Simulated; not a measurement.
The same atomization along the group F, Cl, Br.

Gas-phase electronic energies from the program, PBE0-D4/def2-TZVP geometries. CCSD(T)/CBS adds triple-zeta CCSD(T) − MP2 to the extrapolated MP2 energy (def2 sets, frozen cores). This one scheme is used for every species, atoms too. DFT in def2-TZVPP. Open shells (•) are unrestricted, without spin–orbit coupling. Spin–orbit coupling would lower the free atoms: a little for C, Cl, F; clearly for Br. For Br outer-core shells are correlated without core-valence functions, so the limit isn't a true one: a few kJ/mol of doubt a bond, and 10 to 20 or more in all where bonds break to atoms. Scalar relativity is left out up to krypton. One conformer a species, not always the lowest.

```csv
reaction,ωB97M-V (eV)
`N=C(N)F` → F• + C• + 3 H• + 2 N•,28.11
`N=C(N)Cl` → Cl• + C• + 3 H• + 2 N•,26.59
`N=C(N)Br` → Br• + C• + 3 H• + 2 N•,25.76
```

Problem. Give the CCSD(T)/CBS values in the same order. (An estimate is asked.)

Solution. The program gave: 27.77, 26.26, 25.58 eV.

Largest T1 diagnostic: 0.013, for `N=C(N)F`.

For atomizations the MP2-based limit and the directly extrapolated one differ by several kJ/mol either way, and by 10 to 25 for some Ge, Se and Sn compounds, so smaller differences from it don't rank the levels.

Wall times of runs on species here (7 atoms): PBE0-D4/def2-TZVPP single point (3 runs), 1.7 to 1.9 s each; PBE0-D4/def2-TZVP vibrational analysis (3 runs), 52 to 57 s each. They ran on 2 to 4 threads of Arm Neoverse V1 or Intel Xeon Platinum 8581C (where recorded). Some hosts were shared, and the program was a development build.
